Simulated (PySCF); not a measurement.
Coordinates in bohr (charge 0 multiplicity 1):
```
Ac    0.0000    0.0000    0.2740
S     0.0000    0.0000   -4.6033
F     0.0000    0.0000    4.4701
```

These are results of B3LYP/[Ac Stuttgart RSC 1997 with ECP60, S def2-SVP, F def2-SVP], scalar-relativistic core potentials, density fitting, no spin–orbit coupling, PySCF, not measurements.

This geometry of AcSF is a stationary point at this level.

(1) What is the point group?

(2) Is it a minimum?

(3) List the harmonic modes with their infrared intensities.

(4) What are the dipole moment and the gap between the highest occupied and lowest empty levels?

(5) Give the atomic charges and bond orders.

## Answers

(1) C∞v.

(2) No: it has 2 imaginary modes (one degenerate set), at 96i cm⁻¹ (π).

(3) 
```csv
symmetry,ω (cm⁻¹),"IR (km/mol, summed over degenerate members)"
π,96i,–
σ+,373,71.2
σ+,464,92.3
```

(4) 5.63 D and 2.07 eV.

(5) 
| atom | Mulliken | Löwdin | polar tensor | Mayer order to Ac1 |
| --- | --- | --- | --- | --- |
| Ac1 | 0.76 | 0.25 | 1.77 | – |
| S2 | -0.34 | 0.01 | -0.97 | 2.48 |
| F3 | -0.42 | -0.26 | -0.79 | 1.02 |

This need not be the most stable arrangement of these atoms. At this level a singlet minimum of Cs symmetry lies 63 kJ/mol below this structure. Spin–orbit coupling, left out here, can matter for elements this heavy.

Run times: of two timed runs behind this (inputs of 3 atoms), the shorter took 39 s of wall time and the longer 1.8 min, on 4 threads of Arm Neoverse V1 (where recorded). Some hosts were shared with other jobs, which can slow a run.
